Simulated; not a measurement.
Q: The table gives one normalised radial function P(r) = r R(r) of Fr38+ in [Kr] 4d10 4f3 (r in bohr). Calculated with a radial shooting solver on a logarithmic mesh with Libxc functionals: scalar-relativistic Kohn-Sham, BLYP, spin-polarised, spherical densities, finite nucleus; open shells are filled with parallel spins first (spin-orbit coupling, left out, can overturn this in heavy ions); Fermi nuclear charge, rms radius 5.6951 fm.

r	P
0.001188	0.2937
0.001717	0.3687
0.002461	0.4481
0.003528	0.5227
0.005056	0.5709
0.007247	0.5569
0.01047	0.4268
0.01501	0.1399
0.02151	-0.2976
0.03083	-0.7405
0.0442	-0.8525
0.06335	-0.2782
0.09153	0.8225
0.1312	1.2298
0.188	-0.0476
0.2695	-1.8031
0.3863	-1.8398
0.5582	-0.6672
0.8	-0.0811
1.147	-0.0023

Which n and l does it have? It may be an empty orbital.

A: n = 4, l = 0: the number of nodes gives n - l - 1 = 3, the rise at small r (about r^(l+1), flatter next to the nucleus through relativity) gives l, and the extent must fit the shell. The curve is that of 4s up; the table hardly tells the two spins apart. 4s up: eigenvalue -2489.4 eV, 3 radial nodes at r = 0.0170, 0.0699, 0.186 bohr, <r> = 0.333 bohr, 90 % of the charge inside 0.474 bohr.

Run time: the calculation behind this took 0.21 s (wall time) on one thread (processor not recorded).
